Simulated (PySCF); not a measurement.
C3H4BFO2, SMILES FB1C=COCO1. Atoms are numbered in the order given.

```xyz
11

F      0.2456     2.2829    -0.4508
B      0.1449     1.0033    -0.1184
C      1.3342     0.0629     0.1282
C      1.0258    -1.2470     0.0271
O     -0.2346    -1.7049    -0.0238
C     -1.2017    -0.8058     0.4650
O     -1.1110     0.4627    -0.0946
H      2.3843     0.3554     0.1573
H      1.7507    -2.0631    -0.0650
H     -2.1783    -1.2399     0.2168
H     -1.0772    -0.7382     1.5648
```
Charge 0, spin multiplicity 1.

The structure is a stationary point at PBE0-D3(BJ)/def2-SVP. This is a generated structure with no PubChem entry under its InChIKey; it may be hypothetical. The values are those of a single conformer.

The numbers are results of PBE/def2-TZVP (PySCF), not measurements.

ESP charges are fitted to the potential on shells at 1.4 to 2.0 van der Waals radii. Atomic charges (e):

```tsv
atom	ESP fit	Löwdin	meta-Löwdin	IAO	Mulliken
F1	-0.32	0.36	-0.27	-0.30	-0.21
B2	0.85	-0.90	0.46	0.56	0.34
C3	-0.77	-0.13	-0.35	-0.43	-0.30
C4	0.30	-0.22	0.12	0.10	0.03
O5	-0.33	0.29	-0.29	-0.30	-0.18
C6	0.25	-0.34	0.17	0.12	0.09
O7	-0.46	0.40	-0.36	-0.39	-0.23
H8	0.24	0.16	0.14	0.17	0.11
H9	0.10	0.14	0.13	0.16	0.13
H10	0.11	0.13	0.14	0.17	0.13
H11	0.03	0.12	0.10	0.13	0.08
```

### Question
Give the Mayer and Wiberg (Löwdin basis) orders of the bonds. (An estimate is asked for; the answer gives what the named calculation found.)

### Answer

| bond | Mayer | Wiberg |
|---|---|---|
| F1–B2 | 1.23 | 2.08 |
| B2–C3 | 1.11 | 1.25 |
| C3–C4 | 1.71 | 1.88 |
| C4–O5 | 1.16 | 1.66 |
| O5–C6 | 0.99 | 1.44 |
| B2–O7 | 1.23 | 1.76 |
| C6–O7 | 1.05 | 1.46 |
| C3–H8 | 0.94 | 0.80 |
| C4–H9 | 0.95 | 0.85 |
| C6–H10 | 0.95 | 0.89 |
| C6–H11 | 0.94 | 0.88 |
